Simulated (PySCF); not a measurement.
**Radial density of Rn⁵⁷⁺ (radon, charge +57)**

UHF, [Ar] 3d10 4s1, 2S determinant. Computed with PySCF 2.14 in an uncontracted even-tempered set (17 s from 8.3 bohr⁻², ratio 2.5; 11 p from 11 bohr⁻², ratio 2.5; 7 d from 19 bohr⁻², ratio 2.5; 4 f from 48 bohr⁻², ratio 2.7; 4 g from 72 bohr⁻², ratio 2.7), with the non-relativistic Hamiltonian (point nucleus).

```tsv
r (bohr)	4πr²ρ (e/bohr)	4πr²(ρα − ρβ)
0.000291	0.4645	0.0019
0.000490	1.270	0.0053
0.000825	3.392	0.0140
0.00139	8.713	0.0360
0.00233	20.95	0.0858
0.00392	45.13	0.1802
0.00660	80.95	0.2976
0.0111	108.8	0.2929
0.0187	103.9	0.0462
0.0314	112.4	0.2533
0.0528	152.8	0.8142
0.0889	120.4	0.0437
0.149	129.3	1.6472
0.251	35.01	1.2056
0.423	3.439	3.0861
0.711	0.04859	0.0485
```

A non-relativistic calculation at this Z misses sizeable relativistic shifts. Spin-orbit coupling, which splits the p, d and f shells strongly at this Z, is absent.
